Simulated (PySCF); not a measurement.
Ga(H)2(F)(MeCN) (C₂H₅FGaN), SMILES CC#N.[F][GaH2] (of its parts, which are bonded in the computed structure), neutral, multiplicity 1.

The structure is a stationary point at ωB97X-D3(BJ)/def2-SVP. The structure was generated by enumeration; whether it is a known compound was not checked.

Computed with PySCF with PBE/def2-TZVP.

Estimate the frontier levels, gap, dipole moment and polarisability. (An estimate is asked for; the answer gives what the named calculation found.)


```
Property                                                                                                         Result
---------------------------------------------------------------------------------------------  ------------------------
highest occupied level                                                                                         -6.18 eV
lowest empty level                                                                                             -1.78 eV
orbital gap                                                                                                     4.41 eV
dipole moment                                                                                                    7.93 D
quadrupole, principal values (traceless, Buckingham form, about the centre of nuclear charge)  -13.66, -9.22, 22.88 D·Å
mean static polarisability                                                                         61.1 bohr³ (9.05 Å³)
polarisability, principal values                                                                 48.8, 52.6, 81.9 bohr³
```
